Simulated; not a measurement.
Values are calculated unless marked as measured or tabulated.
Question: Mt I, configuration [Hg] 5f14 6p5.75 6d7 7s2 7d0.25 (fractional occupations, a model configuration). Level of theory: scalar-relativistic Kohn-Sham, LDA (Slater exchange, Perdew-Wang correlation), spin-unpolarised, spherical densities, finite nucleus; Fermi nuclear charge, rms radius 6.02 fm (estimated from 0.836 A^(1/3) + 0.57 fm) (a radial shooting solver on a logarithmic mesh with Libxc functionals). Some entries of the table are withheld. Estimate them.

| orbital | occ. | eigenvalue (hartree) | <1/r> (bohr^-1) | <r> (bohr) |
|---|---|---|---|---|
| 1s | 2 | -6554.067 | 174.3 | 0.01034 |
| 2s | 2 | -1316.386 | 41.18 | 0.04338 |
| 2p | 6 | -1008.843 | 30.21 | 0.04307 |
| 3s | 2 | -349.9722 | 14.78 | 0.1129 |
| 3p | 6 | (1) | 11.80 | 0.1217 |
| 3d | 10 | -214.4397 | 10.68 | 0.1120 |
| 4s | 2 | -98.23716 | 6.476 | 0.2411 |
| 4p | 6 | -71.53487 | 5.343 | 0.2685 |
| 4d | 10 | -51.31573 | 4.791 | 0.2772 |
| 4f | 14 | -32.09387 | 4.439 | 0.2640 |
| 5s | 2 | -24.69420 | 3.060 | 0.4783 |
| 5p | 6 | -15.85548 | 2.526 | 0.5507 |
| 5d | 10 | -8.59520 | 2.147 | 0.6250 |
| 6s | 2 | -4.22917 | 1.360 | 0.9978 |
| 6p | 5.75 | -1.96322 | 1.044 | 1.255 |
| 5f | 14 | -1.94275 | 1.681 | 0.7749 |
| 7s | 2 | -0.36957 | (2) | (3) |
| 6d | 7 | -0.30179 | 0.6690 | 1.940 |
| 7d | 0.25 | -0.01025 | 0.04705 | (4) |

Answer: 
(1) 3p eigenvalue (hartree): -267.5690
(2) 7s <1/r> (bohr^-1): 0.4811
(3) 7s <r> (bohr): 2.631
(4) 7d <r> (bohr): 23.54

Time and hardware: the calculation behind this needed 0.31 s of wall time on one thread (processor not recorded).
